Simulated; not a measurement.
A set of 12 reactions (redistribution), with CCSD(T)/CBS values in kJ/mol:

```csv
reaction,ΔE
`N[Si](Cl)(Cl)Cl` + `CC(C)BCl` → `CC(C)[Si](Cl)(Cl)Cl` + `NBCl`,-78.2
`[SiH3]C1CC1` + `[CH3][Al]([F])[CH2]F` → `C[SiH2]C1CC1` + `F[CH2][AlH][F]`,11.4
`[CH3][Al]([CH3])[OH]` + `[CH3][Zn][F]` → `[CH3][AlH][OH]` + `C[CH2][Zn][F]`,63.1
`O[SiH2][SiH](O)[SiH3]` + `FC[SiH3]` → `O[SiH2][SiH2]O` + `FC[SiH2][SiH3]`,-1.1
`CCB(F)F` + `C=C[SiH2][GeH3]` → `C=CB(F)CC` + `F[SiH2][GeH3]`,17.7
`[BH2][Al]([NH2])[NH2]` + `CB(O)CO` → `[NH2][Al]([NH2])[OH]` + `BCB(C)O`,-292.8
`[NH2][Al]([OH])[SiH3]` + `[CH3][In]([OH])[Cl]` → `[NH2][Al]([OH])[OH]` + `[CH3][In]([SiH3])[Cl]`,-127.8
`N[Si](Cl)(Cl)Cl` + `C[O][In]([F])[F]` → `N[Si](F)(Cl)Cl` + `C[O][In]([F])[Cl]`,-117.2
`O[SiH2]O[SiH](Cl)Cl` + `OCO[SiH3]` → `OCO[SiH2]O` + `[SiH3]O[SiH](Cl)Cl`,-10.3
`FC[SiH]([SiH3])S` + `O[SiH2]C(F)Cl` → `FC[SiH](F)S` + `O[SiH2]C([SiH3])Cl`,-240.6
`C=CB(C)Cl` + `OCNBCl` → `C=CB(Cl)CO` + `CNBCl`,35.9
`CC[SiH2][TeH]` + `C#C[SiH2]F` → `CC[SiH2][SiH2]F` + `C#C[TeH]`,142.1
```

Isolated molecules relaxed with PBE0-D4/def2-TZVP; ΔE leaves out vibrations. CBS: MP2 limit from def2 TZ/QZ plus the TZ coupled-cluster correction, frozen cores. This one scheme is used for every species. Functionals use def2-TZVPP. def2 core potentials past Kr. For Ge, In, Te outer-core shells are correlated without core-valence functions, which leaves a few kJ/mol of doubt a bond. Scalar relativity is left out up to krypton. Each species was taken in one conformer, which may not be the lowest.

(1) Give the mean, mean absolute and largest difference (level minus CCSD(T)/CBS, kJ/mol) for: PBE-D4, r2SCAN-D4, PBE0-D4, ωB97X-V, PBE, r2SCAN, PBE0, HF/def2-TZVPP, MP2/def2-TZVPP, CCSD/def2-TZVPP, HF/def2-QZVPP, MP2/def2-QZVPP, SCS-MP2/def2-QZVPP, CCSD/CBS(def2). (An estimate is asked.)

The largest T1 diagnostic in the set is 0.017, for `C[O][In]([F])[F]` (customary mark 0.02).

CCSD(T)/CBS is a level of theory with its own doubt, and the functionals carry their triple-zeta basis error, so these figures describe this set and don't rank the functionals.

## Answers

(1) Computed: 
| level | mean | mean absolute | largest |
| --- | --- | --- | --- |
| PBE-D4 | 4.9 | 9.8 | 35.2 |
| r2SCAN-D4 | 1.3 | 3.1 | 14.8 |
| PBE0-D4 | 2.7 | 5.3 | 23.7 |
| ωB97X-V | 1.2 | 3.8 | 14.2 |
| PBE | 5.2 | 9.8 | 37.2 |
| r2SCAN | 1.4 | 3.0 | 15.1 |
| PBE0 | 2.9 | 5.4 | 25.2 |
| HF/def2-TZVPP | -1.6 | 6.7 | -22.8 |
| MP2/def2-TZVPP | -2.6 | 4.6 | -15.1 |
| CCSD/def2-TZVPP | -0.9 | 2.8 | -7.9 |
| HF/def2-QZVPP | -2.0 | 7.1 | -22.5 |
| MP2/def2-QZVPP | -2.6 | 5.1 | -18.0 |
| SCS-MP2/def2-QZVPP | -2.1 | 2.9 | -10.1 |
| CCSD/CBS(def2) | -0.6 | 1.5 | -4.4 |

Wall-clock times of runs on species here (5 to 15 atoms): PBE-D4/def2-TZVPP single point (47 runs), 0.85 to 14 s each on 2 to 4 threads, plus one NVIDIA H100 GPU for 2 of the runs; wB97X-V/def2-TZVPP single point (47 runs), 2.3 to 18 s each on 2 to 4 threads, plus one NVIDIA H100 GPU for 2 of the runs; CCSD(T)/def2-QZVPP single point (2 runs), 8.5 to 37 s each on one NVIDIA H100 GPU, with 2 threads; PBE0-D4/def2-TZVP vibrational analysis (32 runs), 15 s to 4.7 min each on 2 to 4 threads, plus one NVIDIA H100 GPU for one of the runs. They ran on various AMD EPYC, Arm Neoverse and Intel Xeon processors (where recorded). Some hosts and some GPUs were shared, so the times are rough. The program was a development build.
